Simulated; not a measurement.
Species: Th2+. Configuration: [Rn] 5f1 6d1. Method: Dirac Kohn-Sham, BLYP, spin-unpolarised, spherical densities, finite nucleus; open shells are shared between the two j in proportion to 2j + 1; Fermi nuclear charge, rms radius 5.7848 fm; computed with a radial shooting solver on a logarithmic mesh with Libxc functionals.

Unscreened Slater integrals over Kohn-Sham orbitals (eV). Large and small components are both included. Empty in this configuration: 7s1/2.

| integral | value |
|---|---|
| F0(5f7/2,5f7/2) | 14.770 |
| F2(5f7/2,5f7/2) | 7.0963 |
| F4(5f7/2,5f7/2) | 4.5340 |
| F6(5f7/2,5f7/2) | 3.2915 |
| F0(5f7/2,6d5/2) | 9.9224 |
| F2(5f7/2,6d5/2) | 3.7444 |
| F4(5f7/2,6d5/2) | 2.1350 |
| G1(5f7/2,6d5/2) | 2.8660 |
| G3(5f7/2,6d5/2) | 2.0044 |
| G5(5f7/2,6d5/2) | 1.4712 |
| F0(5f7/2,5f5/2) | 14.980 |
| F2(5f7/2,5f5/2) | 7.2061 |
| F4(5f7/2,5f5/2) | 4.6073 |
| G2(5f7/2,5f5/2) | 7.2001 |
| G4(5f7/2,5f5/2) | 4.6043 |
| G6(5f7/2,5f5/2) | 3.3439 |
| F0(5f7/2,6d3/2) | 10.216 |
| F2(5f7/2,6d3/2) | 3.9653 |
| G3(5f7/2,6d3/2) | 2.1896 |
| G5(5f7/2,6d3/2) | 1.6018 |
| F0(5f7/2,7s1/2) | 8.1346 |
| G3(5f7/2,7s1/2) | 0.85974 |
| F0(6d5/2,6d5/2) | 8.3303 |
| F2(6d5/2,6d5/2) | 4.4514 |
| F4(6d5/2,6d5/2) | 2.9724 |
| F0(6d5/2,5f5/2) | 9.9801 |
| F2(6d5/2,5f5/2) | 3.6860 |
| F4(6d5/2,5f5/2) | 2.0808 |
| G1(6d5/2,5f5/2) | 2.7094 |
| G3(6d5/2,5f5/2) | 1.9157 |
| G5(6d5/2,5f5/2) | 1.4115 |
| F0(6d5/2,6d3/2) | 8.4781 |
| F2(6d5/2,6d3/2) | 4.5223 |
| G2(6d5/2,6d3/2) | 4.5145 |
| G4(6d5/2,6d3/2) | 3.0148 |
| F0(6d5/2,7s1/2) | 7.2653 |
| G2(6d5/2,7s1/2) | 2.8665 |
| F0(5f5/2,5f5/2) | 15.199 |
| F2(5f5/2,5f5/2) | 7.3254 |
| F4(5f5/2,5f5/2) | 4.6880 |
| F0(5f5/2,6d3/2) | 10.279 |
| F2(5f5/2,6d3/2) | 3.9095 |
| G1(5f5/2,6d3/2) | 3.0053 |
| G3(5f5/2,6d3/2) | 2.1001 |
| F0(5f5/2,7s1/2) | 8.1674 |
| G3(5f5/2,7s1/2) | 0.81001 |
| F0(6d3/2,6d3/2) | 8.6365 |
| F2(6d3/2,6d3/2) | 4.6099 |
| F0(6d3/2,7s1/2) | 7.3474 |
| G2(6d3/2,7s1/2) | 2.7107 |
| F0(7s1/2,7s1/2) | 6.6566 |

Timing: the run behind this took 0.29 s (wall time) on one thread of Arm Neoverse N1. The host was shared with other jobs, which can slow a run.
